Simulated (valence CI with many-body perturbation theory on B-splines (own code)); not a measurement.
Energy levels of Ra³⁸⁺

Computed by relativistic CI+MBPT: four valence electrons over a frozen Dirac-Fock core [Kr] 4d10, radial functions for each j: 8 s, 8 p, 9 d, 9 f, 6 g, 3 h, 2 i, with the one-electron correlation potential Σ1, the two-electron term Σ2, the three-electron term Σ3, Breit, model QED; selected CI, second order for the rest (own B-spline code, finite nucleus).

No measured spectrum was set against this ion. As an estimate, large intervals hold to a few tenths of a per cent, small ones and those within an open d or f shell to about a per cent. Core correlation moves these levels by up to 7200 cm⁻¹, and in measured spectra 5 to 20 % of such shifts remained as error; rates that hang on mixing are uncertain with them. Only levels of the ground parity were solved; by the run's estimate the other parity begins above the list, which can be wrong where configurations are misplaced.

Levels 46 to 64 of 64, with energies above the lowest level, (4f5/2^4) J=4. "Leading %" is the weight of the configuration and term that name the level; weights of strongly mixed levels are sums over their largest components and can fall short. In the jj column 3d3/2^4 stands for four electrons in 3d with j = 3/2. Lifetimes count E1, E2, E3, M1 and M2 decay at the calculated energies, and are blank where another channel may lead or the interval is too uncertain; long ones can be off by a factor of two.

| No. | Configuration | Term | J | E (cm⁻¹) | Leading % | Leading jj | Lifetime |
| --- | --- | --- | --- | --- | --- | --- | --- |
| 46 | 4f⁴ | ⁵I | 8 | 255540 | 38 | 4f5/2 4f7/2^3 (76 %) | 43.9 μs |
| 47 | 4f⁴ | ³H | 5 | 255940 | 57 | 4f5/2^2 4f7/2^2 (85 %) | 147 μs |
| 48 | 4f⁴ | ³F | 3 | 257380 | 41 | 4f5/2^2 4f7/2^2 (76 %) | 117 μs |
| 49 | 4f⁴ | ³G | 4 | 257430 | 52 | 4f5/2^2 4f7/2^2 (69 %) | 66.3 μs |
| 50 | 4f⁴ | ³I | 5 | 259190 | 43 | 4f5/2^2 4f7/2^2 (47 %) | 92.9 μs |
| 51 | 4f⁴ | ³F | 2 | 267950 | 43 | 4f5/2^2 4f7/2^2 (72 %) | 65.5 μs |
| 52 | 4f⁴ | ³G | 3 | 269940 | 31 | 4f5/2^2 4f7/2^2 (66 %) | 82.1 μs |
| 53 | 4f⁴ | ⁵D | 0 | 276320 | 50 | 4f5/2^2 4f7/2^2 (86 %) | 30.7 μs |
| 54 | 4f⁴ | ¹L | 8 | 276650 | 52 | 4f5/2^2 4f7/2^2 (96 %) | 313 μs |
| 55 | 4f⁴ | ³K | 7 | 282220 | 64 | 4f5/2^2 4f7/2^2 (96 %) | 171 μs |
| 56 | 4f⁴ | ³D | 1 | 285890 | 54 | 4f5/2 4f7/2^3 (95 %) | 34.1 μs |
| 57 | 4f⁴ | ³F | 3 | 286590 | 50 | 4f5/2 4f7/2^3 (71 %) | 48.6 μs |
| 58 | 4f⁴ | ³L | 9 | 286750 | 69 | 4f5/2 4f7/2^3 (99 %) | 76.1 μs |
| 59 | 4f⁴ | ³G | 4 | 287330 | 53 | 4f5/2 4f7/2^3 (60 %) | 40.9 μs |
| 60 | 4f⁴ | ³P | 2 | 288170 | 36 | 4f5/2 4f7/2^3 (83 %) | 44.3 μs |
| 61 | 4f⁴ | ³H | 6 | 289060 | 49 | 4f5/2 4f7/2^3 (58 %) | 84.8 μs |
| 62 | 4f⁴ | ³H | 5 | 291940 | 47 | 4f5/2^2 4f7/2^2 (58 %) | 62.0 μs |
| 63 | 4f⁴ | ³I | 5 | 296220 | 29 | 4f5/2 4f7/2^3 (73 %) | 39.8 μs |
| 64 | 4f⁴ | ¹G | 4 | 296450 | 28 | 4f5/2^2 4f7/2^2 (56 %) | 75.8 μs |

Where two levels of one J and parity lie close, their mixing, g and order are uncertain.

Run time: the calculation behind this took 4 min (wall time) on one thread of Intel Xeon Platinum 8488C (Sapphire Rapids). The host was shared with other jobs.
